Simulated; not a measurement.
Values are calculated unless marked as measured or tabulated.
Exchange energies: the exact (Fock) value of the Kohn-Sham orbitals and density-functional approximations, as 100 (|E| - |E exact|)/|E exact|, negative where the magnitude is too small. Species: Cn [Rn] 5f14 6d10 7s2; Kr7+ [Ar] 3d10 4s1; Ge2+ [Ar] 3d10 4s2. Code: a radial shooting solver on a logarithmic mesh with Libxc functionals. Model: non-relativistic Kohn-Sham, exchange-only LDA, spin-polarised, spherical densities, point nucleus. Every spin shell is full or empty, so the densities are truly spherical. Functionals are evaluated on that one density, not self-consistently.

functional             Cn      Kr7+      Ge2+
exact (hartree)  -595.045  -90.6969  -76.7306
LDA                 -3.28     -5.66     -5.62
PBE                 -0.35     -0.43     -0.20
revPBE              -0.29     -0.22     +0.01
RPBE                -0.26     -0.14     +0.09
PW91                +0.01     -0.01     +0.24
OPTX                +2.25     +0.93     +0.98
AM05                -3.14     -5.15     -5.12
SOGGA               -1.59     -2.59     -2.44
B86b                -0.05     +0.05     +0.30
G96                 +0.46     +0.34     +0.53
EV93                -0.61     +0.09     +0.35
APBE                +0.16     +0.41     +0.69
SCAN                -0.06     +0.22     +0.38
r2SCAN              -0.27     -0.04     +0.12
Tao-Mo              -0.84     -0.69     -0.43

Cost: 3 timed runs behind this took 0.22 to 0.51 s of wall time each, on one thread of Arm Neoverse N1. The hosts were shared with other jobs.
